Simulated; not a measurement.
Trend from O4+ to Po4+: ionisation energy by Delta-SCF between NIST ground configurations, and size. Calculated with a radial shooting solver on a logarithmic mesh with Libxc functionals: Dirac Kohn-Sham, PBE, spin-unpolarised, spherical densities, point nucleus.

[
 {"species": "O4+", "configuration": "[He] 2s2", "IE (eV)": "114.28", "NIST (eV)": "113.90", "kind": "exp.", "-e(HOMO) (eV)": "102.72 (2s1/2)", "outermost": "2s1/2", "<r> outermost (bohr)": "0.931", "r at 0.001 e/bohr^3 (bohr)": "2.13"},
 {"species": "S4+", "configuration": "[Ne] 3s2", "IE (eV)": "73.242", "NIST (eV)": "72.595", "kind": "exp.", "-e(HOMO) (eV)": "65.924 (3s1/2)", "outermost": "3s1/2", "<r> outermost (bohr)": "1.47", "r at 0.001 e/bohr^3 (bohr)": "2.80"},
 {"species": "Se4+", "configuration": "[Ar] 3d10 4s2", "IE (eV)": "68.571", "NIST (eV)": "68.3", "kind": "semi-emp.", "-e(HOMO) (eV)": "61.714 (4s1/2)", "outermost": "4s1/2", "<r> outermost (bohr)": "1.59", "r at 0.001 e/bohr^3 (bohr)": "2.93"},
 {"species": "Te4+", "configuration": "[Kr] 4d10 5s2", "IE (eV)": "59.092", "NIST (eV)": "59", "kind": "exp.", "-e(HOMO) (eV)": "53.224 (5s1/2)", "outermost": "5s1/2", "<r> outermost (bohr)": "1.87", "r at 0.001 e/bohr^3 (bohr)": "3.24"},
 {"species": "Po4+", "configuration": "[Hg]", "IE (eV)": "59.639", "NIST (eV)": "57", "kind": "theory", "-e(HOMO) (eV)": "53.810 (6s1/2)", "outermost": "6s1/2", "<r> outermost (bohr)": "1.88", "r at 0.001 e/bohr^3 (bohr)": "3.28"}
]

Reference values: NIST Atomic Spectra Database (exp. = measured, semi-emp. = semi-empirical, theory = theoretical value adopted there). Spin polarisation and multiplet splitting are left out, so open shells lie too high by an amount that depends on their filling. Nuclear size, the Breit interaction and QED, all absent here, shift the 1s and 2s values of heavy ions.

Beside tabulated values, note that spin-unpolarised runs miss the spin-polarisation part of the exchange energy of open shells.

Time and hardware: 10 timed runs behind this needed 0.03 to 0.19 s of wall time each (median 0.11 s), on one thread (processor not recorded).
